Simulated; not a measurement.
Basis-set extrapolation for C$_{2}$H$_{7}$AlFN (PBE0-D4/def2-TZVP geometry, frozen core). Multiplicity 1, RHF reference.

```json
{"": "HF", "def2-TZVPP": "-475.781494", "def2-QZVPP": "-475.800348"}
{"": "MP2 correlation", "def2-TZVPP": "-0.878757", "def2-QZVPP": "-0.946687"}
{"": "CCSD(T) correlation", "def2-TZVPP": "-0.955143", "def2-QZVPP": "not run"}
```

Energies in hartree. Use E(X) = E(∞) + A·exp(−7.88·√X) for Hartree–Fock and E(X) = E(∞) + B·X^(−2.97) for correlation, with X = 3 and 4, and add CCSD(T) minus MP2 of the smaller set to the MP2 limit.

**Question.** What is the CCSD(T) energy at the basis-set limit?

**Answer.** HF limit: -475.800348 + (-0.018854) × 0.13774 = -475.80294. MP2 limit: -0.946687 + (-0.067930) × 0.74074 = -0.99701. Higher-order term: -0.955143 − (-0.878757) = -0.07639. Total: -476.87634 hartree, 366.8 kJ/mol below CCSD(T)/def2-TZVPP.

Wall-clock times of runs on this molecule (12 atoms): PBE0-D4/def2-TZVPP single point, 3 s; CCSD(T)/def2-TZVPP single point, 3.3 min. They ran on 4 threads of Arm Neoverse V1. The hosts were shared, and the program was a development build.
